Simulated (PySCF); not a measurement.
How the electrostatic solvation energy scales with the dielectric constant

System: C3H8BeS (SMILES C[CH](C)[Be][SH]), singlet, geometry from GFN2-xTB (such geometries of metal compounds can be far from the true shape). Level: PBE/6-31G in PySCF. Sums are taken with unrounded values, so a last digit can differ.

IEF-PCM at a fixed geometry gives E(solvent) - E(gas) = -5.60 kcal/mol in water (ε = 78.3553). Other solvents: dimethylsulfoxide (ε = 46.826), tetrahydrofuran (ε = 7.4257), n-hexane (ε = 1.8819).

Task: Estimate the other solvents by scaling with f(ε) = (ε - 1)/(2ε + 1) (Onsager, for a dipole).

Result: f = 0.4905 for water; each estimate is -5.60 × f(ε)/0.4905.
| solvent | f(ε) | estimate (kcal/mol) | IEF-PCM run (kcal/mol) |
|---|---|---|---|
| dimethylsulfoxide | 0.4842 | -5.53 | -5.51 |
| tetrahydrofuran | 0.4054 | -4.63 | -4.43 |
| n-hexane | 0.1851 | -2.11 | -1.83 |
The scaling leaves out higher multipoles, the cavity's shape and the solute's polarisation. Cavity and dispersion terms are in neither column.
